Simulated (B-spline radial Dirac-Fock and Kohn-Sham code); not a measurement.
X-ray scattering factor of U⁴¹⁺

System: U⁴¹⁺, configuration 1s2 2s2 2p6 3s2 3p6 3d10 4s2 4p6 4d10 4f5.

These are calculated numbers from an atomic code on a B-spline grid; the model is Dirac-Fock orbitals of the configuration average with a finite nucleus. f₀ is the Fourier transform of the spherical electron density, S the Waller-Hartree incoherent function, and s = sin θ/λ.

```tsv
s (Å⁻¹)	f₀	S
0	51.000	0.000
0.07	50.886	0.086
0.08	50.851	0.112
0.1	50.767	0.175
0.12	50.666	0.251
0.15	50.479	0.391
0.19	50.168	0.624
0.24	49.682	0.984
0.29	49.093	1.419
0.36	48.106	2.139
0.45	46.588	3.229
0.56	44.414	4.755
0.69	41.515	6.731
0.86	37.438	9.422
1.07	32.406	12.670
1.32	27.030	16.225
1.64	21.713	20.242
2.04	17.471	24.575
2.52	14.561	28.874
3.13	12.001	33.015
3.88	9.237	36.618
4.81	6.727	39.779
5.97	5.155	42.585
```

f₀ starts at the number of electrons, 51, and has fallen to half at s ≈ 1.41 Å⁻¹. The sum of ⟨r²⟩ over the electrons is 3.167 bohr².
